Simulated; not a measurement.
Breaking a bond: OBe, triplet (an excited spin state: the ground state is a singlet).

Computed with: UKS-PBE = unrestricted PBE/cc-pVDZ; UKS-CAM-B3LYP = unrestricted CAM-B3LYP/cc-pVDZ; FCI = full CI/cc-pVDZ, frozen core run with an electronic-structure code.

Energies relative to the lowest point of each curve between 1.25 and 1.84 Å, where full CI is lowest, in eV; the last columns give the error against full CI:

```tsv
R / Å	UKS-PBE	UKS-CAM-B3LYP	FCI	UKS-PBE − FCI	UKS-CAM-B3LYP − FCI
1.16	2.704	2.546	2.809	-0.105	-0.264
1.25	1.195	1.081	1.254	-0.059	-0.173
1.34	0.400	0.331	0.428	-0.028	-0.097
1.41	0.105	0.071	0.116	-0.011	-0.045
1.48	0.000	0.000	0.000	0.000	0.000
1.54	0.018	0.047	0.012	0.005	0.034
1.60	0.106	0.164	0.099	0.007	0.065
1.62	0.148	0.215	0.141	0.007	0.074
1.68	0.301	0.396	0.296	0.005	0.100
1.76	0.551	0.684	0.552	-0.001	0.131
1.84	0.833	1.002	0.842	-0.010	0.159
1.93	1.165	1.372	1.184	-0.019	0.188
2.03	1.531	1.778	1.558	-0.027	0.220
2.20	2.107	2.398	2.124	-0.016	0.275
2.37	2.588	2.878	2.536	0.052	0.342
2.57	3.017	3.254	2.798	0.220	0.456
2.86	3.419	3.549	2.912	0.506	0.636
3.17	3.659	3.690	2.930	0.729	0.760
```

UKS-PBE is furthest from FCI at 3.17 (0.729 eV, above); its mean absolute error over the points is 0.100 eV.

UKS-CAM-B3LYP is furthest from FCI at 3.17 (0.760 eV, above); its mean absolute error over the points is 0.223 eV.

The scan ran from 1.16 to 5.49 Å; beyond the distances shown full CI changes its symmetry label.
